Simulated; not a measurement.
`CC[C](=O)[ZnH]` + `[OH][Al]([F])[SH]` → `[OH][Al]([F])[ZnH]` + `CCC(=O)S`  (formal exchange of groups at a Zn–C bond)

Program: an electronic-structure code. Geometries: PBE0-D4/def2-TZVP. ΔE: electronic, gas phase. CCSD(T)/CBS adds triple-zeta CCSD(T) − MP2 to the extrapolated MP2 energy (def2 sets, frozen cores). DFT in def2-TZVPP. B3LYP here is the variant with VWN-RPA as its local correlation; programs differ in this. Scalar relativity is left out up to krypton. One conformer a species, not always the lowest.

`CC[C](=O)[ZnH]`:

Cartesian coordinates in Å:
```
C -0.486 -1.026 -0.779
C 0.736 -0.139 -0.605
C 0.440 1.081 0.236
O 0.760 2.191 -0.126
Zn -0.503 1.023 2.006
H -0.234 -1.940 -1.319
H -1.272 -0.512 -1.337
H -0.905 -1.324 0.188
H 1.146 0.187 -1.565
H 1.522 -0.695 -0.077
H -1.206 1.154 3.378
```

`[OH][Al]([F])[SH]`:

Z-matrix (Å, degrees):
```
Al
F 1 1.641
S 1 2.167 2 118.8
O 1 1.679 2 118.1 3 -180.0
H 3 1.345 1 92.0 2 -0.0
H 4 0.955 1 125.1 2 179.9
```

`[OH][Al]([F])[ZnH]`:

Cartesian coordinates in Å:
```
O -1.788 -0.039 0.237
Al -0.263 0.024 -0.498
F -0.210 0.117 -2.154
Zn 1.794 -0.024 0.886
H -2.620 -0.024 -0.235
H 3.087 -0.054 1.762
```

`CCC(=O)S`:

```xyz
11

C    -0.359    1.439   -0.456
C    -0.418   -0.074   -0.463
C     0.485   -0.702    0.569
O     1.184   -0.093    1.326
S     0.409   -2.494    0.551
H    -0.655    1.838    0.514
H     0.653    1.792   -0.659
H    -1.026    1.848   -1.217
H    -0.136   -0.484   -1.439
H    -1.434   -0.438   -0.274
H     1.297   -2.633    1.548
```

| level | ΔE (kJ/mol) | difference from CCSD(T)/CBS |
| --- | --- | --- |
| r2SCAN-D4 | 38.4 | -7.0 |
| PBE0-D4 | 30.9 | -14.5 |
| B3LYP-D4 | 36.6 | -8.8 |
| ωB97X-V | 37.7 | -7.7 |
| B2PLYP | 40.0 | -5.4 |
| PBE | 26.2 | -19.2 |
| PBE0 | 30.0 | -15.4 |
| B3LYP | 34.9 | -10.5 |
| HF/def2-TZVPP | 42.1 | -3.3 |
| MP2/def2-TZVPP | 48.0 | 2.6 |
| CCSD(T)/def2-TZVPP | 44.7 | -0.7 |
| HF/def2-QZVPP | 43.0 | -2.4 |
| MP2/def2-QZVPP | 48.7 | 3.3 |
| SCS-MP2/def2-QZVPP | 47.3 | 1.9 |
| MP2/CBS(def2) | 48.7 | 3.3 |
| CCSD/CBS(def2) | 46.6 | 1.2 |
| CCSD(T)/CBS | 45.4 | 0 |

Largest T1 diagnostic among the species: 0.016.

From PBE to PBE0 (25 % exact exchange), in def2-TZVPP and without D4, ΔE moves by +3.8 kJ/mol.

CCSD(T)/CBS has its own doubt, a few kJ/mol, so smaller differences from it don't rank the levels.

Wall times of runs on species here (6 to 11 atoms): PBE0-D4/def2-TZVPP single point (4 runs), 2.6 to 3.8 s each on 2 to 4 threads, plus one NVIDIA H100 GPU for one of the runs; B3LYP-D4/def2-TZVPP single point (4 runs), 2.5 to 6 s each on 2 to 4 threads, plus one NVIDIA H100 GPU for one of the runs; PBE0-D4/def2-TZVP relaxation (4 runs), 27 to 62 s each on 2 to 4 threads, plus one NVIDIA H100 GPU for one of the runs; PBE0-D4/def2-TZVP vibrational analysis (2 runs), 1.8 to 2.2 min each on 2 threads. They ran on various AMD EPYC and Arm Neoverse processors (where recorded). Some hosts and some GPUs were shared with other jobs. The program was a development build.
